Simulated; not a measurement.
Starting geometry of a relaxation: C2H8F2Si2 (intended: SMILES C[SiH2][Si@@H](F)CF), torsions set: C1-Si2-Si3-F4 = 60 deg, Si2-Si3-C5-F6 = 180 deg, H7-C1-Si2-Si3 = 0 deg.

```xyz
14

C     -1.9668     1.0587     1.0847
Si    -0.3783     0.0797     1.0732
Si     0.3600    -0.1047    -1.0251
F      0.6393     1.4329    -1.6582
C      1.9490    -1.0834    -1.0365
F      2.4092    -1.1997    -2.3338
H     -2.2266     1.3531     0.0471
H     -1.8354     1.9684     1.7057
H     -2.7813     0.4358     1.5078
H     -0.6227    -1.2611     1.6246
H      0.6317     0.7717     1.8871
H     -0.6503    -0.7962    -1.8392
H      2.7090    -0.5614    -0.4195
H      1.7632    -2.0938    -0.6179
```
Charge 0, spin multiplicity 1.

**Question.** Does this structure survive relaxation with PBE0/def2-TZVP, restricted as run, and what comes out?

**Answer.** After 26 energy evaluations the energy has fallen by 7.80 kcal/mol and the intended bonds are there. The end point (C1): minimum. The set torsions now read 53, 172, -59°.

Final geometry:
Bonds (Å): C1–Si2 1.876, C1–H7 1.092, C1–H8 1.092, C1–H9 1.092, Si2–Si3 2.352, Si2–H10 1.492, Si2–H11 1.491, Si3–F4 1.610, Si3–C5 1.889, Si3–H12 1.487, C5–F6 1.389, C5–H13 1.096, C5–H14 1.097; angles (°): Si2–C1–H7 110.6, Si2–C1–H8 110.5, Si2–C1–H9 110.9, H7–C1–H8 108.3, H7–C1–H9 108.2, H8–C1–H9 108.2, C1–Si2–Si3 111.7, C1–Si2–H10 110.8, C1–Si2–H11 110.6, Si3–Si2–H10 107.5, Si3–Si2–H11 108.8, H10–Si2–H11 107.3, Si2–Si3–F4 109.1, Si2–Si3–C5 111.0, Si2–Si3–H12 112.4, F4–Si3–C5 108.8, F4–Si3–H12 107.0, C5–Si3–H12 108.5, Si3–C5–F6 111.6, Si3–C5–H13 111.1, Si3–C5–H14 110.0, F6–C5–H13 108.2, F6–C5–H14 108.3, H13–C5–H14 107.5.

Bonds are judged by distance (1.2 times the sum of covalent radii, 1.32 for bridging hydrogen, 1.5 where pieces are held stiffly; atoms across a flat four-ring of two O, N, S or halogen bridges, and doubly bridged s-block atoms, are not joined).
